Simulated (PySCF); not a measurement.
3,4-difluoro-2H-oxete (C₃H₂F₂O), SMILES FC1OCC=1F. Atoms are numbered in the order given.

```xyz
8

F      0.9912     1.7423     0.0000
C      0.1575     0.7155     0.0000
C      0.2150    -0.6213     0.0000
F      1.0814    -1.5938     0.0000
O     -1.1311    -0.8875     0.0000
C     -1.3452     0.5744     0.0000
H     -1.8841     0.8760     0.9101
H     -1.8841     0.8760    -0.9101
```
Charge 0, spin multiplicity 1.

Geometry: B3LYP-D3(BJ)/def2-SVP.

Two levels are set side by side: PBE/pcSseg-1 (PySCF) and B3LYP/pcSseg-1 (PySCF). GIAO shifts against CFCl3 (¹⁹F), H2O (¹⁷O), TMS (¹H), TMS (¹³C) at the same level; non-relativistic, no solvent, atoms listed together averaged. Differences are taken from unrounded values.

| quantity | B3LYP | PBE | PBE minus B3LYP |
|---|---|---|---|
| δ(¹⁹F) of F1 (ppm) | -186.6 | -199.5 | -12.9 |
| δ(¹³C) of C2 (ppm) | 117.9 | 115.6 | -2.4 |
| δ(¹³C) of C3 (ppm) | 147.0 | 144.2 | -2.8 |
| δ(¹⁹F) of F4 (ppm) | -97.1 | -112.1 | -15.0 |
| δ(¹⁷O) of O5 (ppm) | 118.9 | 126.5 | 7.7 |
| δ(¹³C) of C6 (ppm) | 73.6 | 74.0 | 0.4 |
| δ(¹H) of H7, H8 (ppm) | 4.95 | 4.95 | 0.00 |

Rough cost on one machine, each run with all the roots and properties that it gave: B3LYP against PBE within a factor of 2.
